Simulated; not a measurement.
Two isomers of CH7AlFNSi: A = `N[SiH](F)[CH2][AlH2]`, B = `[CH3][Al]([NH2])[SiH2]F`.

Program: an electronic-structure code. Geometries: PBE0-D4/def2-TZVP. ΔE: electronic, gas phase. CCSD(T)/CBS is the MP2 limit (def2-TZVPP, def2-QZVPP) plus CCSD(T) − MP2 in def2-TZVPP, frozen cores. DFT in def2-TZVPP. B3LYP here is the variant with VWN-RPA as its local correlation; programs differ in this. Each species was taken in one conformer, which may not be the lowest. Close contacts that the SMILES don't draw, and that count in the energies: Al···F 2.03 Å in `N[SiH](F)[CH2][AlH2]`.

(1) Which is lower in electronic energy at CCSD(T)/CBS, and by how much? (Best estimate.)

(2) Give E(B) − E(A) in kJ/mol with B3LYP-D4, MP2/def2-TZVPP, B3LYP, PBE-D4, r2SCAN-D4, ωB97M-V, B2PLYP. (An estimate is asked.)

Largest T1 diagnostic: 0.012.

## Answers

(1) Computed: A, by 21.6 kJ/mol.

(2) The program gave: B3LYP-D4 14.1, MP2/def2-TZVPP 28.1, B3LYP 6.5, PBE-D4 9.1, r2SCAN-D4 22.6, ωB97M-V 34.2, B2PLYP 15.3. None reverses the order clearly.

In def2-TZVPP, CCSD(T) changes the Hartree–Fock value by +4.9 kJ/mol (the triples alone add +1.5 kJ/mol) and MP2 changes it by +12.6 kJ/mol. The D4 term adds +7.5 kJ/mol with B3LYP and +3.6 kJ/mol with PBE0; it sums over pairs of atoms, weighted by their polarisabilities, and B3LYP, whose exchange is more repulsive, gets the larger term.

Wall-clock times of runs on species here (12 atoms): PBE-D4/def2-TZVPP single point (2 runs), 1.1 to 2.6 s each; B3LYP-D4/def2-TZVPP single point (2 runs), 2 to 4.6 s each; MP2/def2-QZVPP single point (2 runs), 8.5 to 20 s each; CCSD(T)/def2-TZVPP single point (2 runs), 51 s to 2.8 min each. They ran on 4 threads of AMD EPYC 9R45 or Arm Neoverse V2. The hosts were shared, so the times are rough. The program was a development build.
